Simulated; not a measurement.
A geometry optimisation was started from the structure below. ZnH2 (intended: bonds Zn1–H2, Zn1–H3), bond Zn1-H3 stretched by 1.4 A.

```xyz
3

Zn     0.0766    -0.4597     0.0248
H      0.3230    -1.9377     0.1045
H     -0.3997     2.3973    -0.1293
```
Charge 0, spin multiplicity 3.

Task: What does the optimisation end at, by frozen-core CCSD(T)/def2-TZVP, unrestricted?

Result: After 21 energy evaluations the energy has fallen by 8.92 kcal/mol and it ends as separated HZn + H (closest contact Zn1···H3 5.9 Å). The end point (C∞v): no bound minimum reached, the pieces drift apart.

Final geometry:
```xyz
3

Zn     0.2362    -1.4167     0.0765
H      0.5000    -2.9992     0.1617
H     -0.7362     4.4159    -0.2382
```

Another start of this set ends 4.51 kcal/mol lower at this level (the intended structure, bonds Zn1–H2, Zn1–H3; C2v). At the end point <S²> of the reference = 2.01. Frozen core orbitals: 5, fewer than the noble-gas cores hold. The multiplicity was held at 3; other spin states were not compared, and one may lie lower. Which piece holds the spin is not read from the run. Distances between the pieces and their soft modes are only loosely converged. Bonds are judged by distance (1.2 times the sum of covalent radii, 1.32 for bridging hydrogen, 1.5 where pieces are held stiffly; atoms across a flat four-ring of two O, N, S or halogen bridges, and doubly bridged s-block atoms, are not joined).
